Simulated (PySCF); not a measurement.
(E)-1-chloro-1-fluoroprop-1-ene (C3H4ClF), SMILES C/C=C(\F)Cl.

Geometry: B3LYP-D3(BJ)/def2-SVP.

Two levels are set side by side: TDA-PBE/def2-SVPD (PySCF) and TDA-ωB97X/def2-SVPD (PySCF). Vertical, same geometry. The lowest singlet is HOMO→LUMO+1 96 % with PBE and HOMO→LUMO+2 47 %, HOMO→LUMO+1 27 %, HOMO→LUMO+6 7 % with the other functional; states are paired by order. Differences are taken from unrounded values.

```csv
quantity,TDA-ωB97X,TDA-PBE,TDA-PBE minus TDA-ωB97X
lowest singlet excitation (eV),6.73,5.80,-0.94
lowest triplet excitation (TDA) (eV),4.28,4.25,-0.03
first bright state (f over 0.05) (eV),7.52,6.90,-0.62
its oscillator strength,0.59,0.43,-0.17
```

A lower first singlet is the usual sign of a functional without exact exchange. Differences between two approximate levels are no errors against the true value.

Rough cost on one machine, each run with all the roots and properties that it gave: TDA-ωB97X against TDA-PBE about 4 times.
